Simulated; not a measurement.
All-electron atom: Bk III in [Rn] 5f9 (the NIST ground configuration). Calculated with a radial shooting solver on a logarithmic mesh with Libxc functionals: Dirac Kohn-Sham, OLYP, spin-unpolarised, spherical densities, finite nucleus; open shells fill j = l - 1/2 first; Fermi nuclear charge, rms radius 5.82 fm (estimated from 0.836 A^(1/3) + 0.57 fm).

Radial electron density D(r) = 4 pi r^2 rho(r):

r (bohr)   D(r) (e/bohr)
0.0005156          12.96
0.0005955          15.74
0.0006933          19.24
0.0008007          23.19
0.0009321          28.12
0.001076           33.60
0.001253           40.33
0.001447           47.68
0.001671           56.03
0.001946           65.92
0.002247           76.26
0.002616           88.06
0.003021           99.82
0.003517           112.5
0.004062           124.1
0.004691           134.9
0.005461           144.4
0.006307           151.1
0.007342           154.9
0.00848            155.1
0.009872           151.9
0.0114             146.6
0.01317            140.7
0.01533            136.0
0.0177             135.5
0.02061            141.0
0.0238             152.1
0.02771            167.6
0.032              181.5
0.03695            189.6
0.04302            187.9
0.04968            177.1
0.05784            162.6
0.0668             154.8
0.07776            159.5
0.08981            173.8
0.1037             185.9
0.1207             182.6
0.1394             161.3
0.1623             133.2
0.1875             119.5
0.2183             125.4
0.2521             136.8
0.2911             134.6
0.3389             110.7
0.3914             80.00
0.4556             56.68
0.5262             48.34
0.6126             46.37
0.7075             42.64
0.817              35.33
0.9512             26.85
1.098              20.56
1.279              15.79
1.477              12.03
1.719              8.306
1.986              5.190
2.293              2.825
2.67               1.277
3.083             0.5280
3.589             0.1820
4.145            0.05720
4.826            0.01394
5.573           0.003012

D(r) has 4 maxima, at r = 0.00795, 0.0391, 0.110, 0.267 bohr, and minima at 0.0167, 0.0684, 0.192 bohr, inside which lie 2.10, 10.81, 30.22 electrons.

Time and hardware: the run behind this took 0.17 s on one thread of Arm Neoverse V2. The host was shared, so the time is rough.
